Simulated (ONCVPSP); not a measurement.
# PBEsol ONCV dataset for mendelevium (Md), scalar-relativistic all-electron reference.

mendelevium, optimised norm-conserving Vanderbilt (ONCV), made with ONCVPSP 4.0.1 (PBEsol, scalar-relativistic). Core [Xe] 4f14 5d10 5f12, reference 6s2 6p6 6d1.5 7s1.5. Waves: 6s+7s: rc 1.85 bohr, ncon 4, nbas 8, qcut 5.5 1/bohr, 2 projectors; 6p: rc 2.15 bohr, ncon 4, nbas 8, qcut 6.6 1/bohr, 1 projector; 6d: rc 2.65 bohr, ncon 3, nbas 7, qcut 3.8 1/bohr, 2 projectors, debl 1.2 Ha. Local part: polynomial inside 1.70 bohr (lpopt 3, dvloc0 6 Ha). Core correction: polynomial model core, fcfact 0.55.

Poles of the logarithmic derivatives, all-electron (AE) and pseudo (PS). s: poles at -2.0 (AE) and -2.0 (PS) Ha. p: poles at -0.6 (AE) and -0.6, 4.5 (PS) Ha. d: poles at 0.6, 4.2 (AE) and 0.6, 3.1, 4.9 (PS) Ha. Test radii: s 1.87, p 2.19, d 2.70 bohr.

* Cutoffs needed: 13 Ha and 27 Ha (the cutoffs (Ha) at which the residual kinetic energy of the hardest occupied pseudo-wave falls to 1 and 0.1 mHa per electron)
* Ghost test: no bound ghost flagged; no localised positive-energy state flagged
* Configuration tests: 1 of 4 tests not solved or not reliable
* rms error of d²Exc/dni dnj: 9.24 mHa without and 0.54 mHa with the model core

Time and hardware: the ONCVPSP run behind this needed 9.8 s of wall time on one thread (processor not recorded).
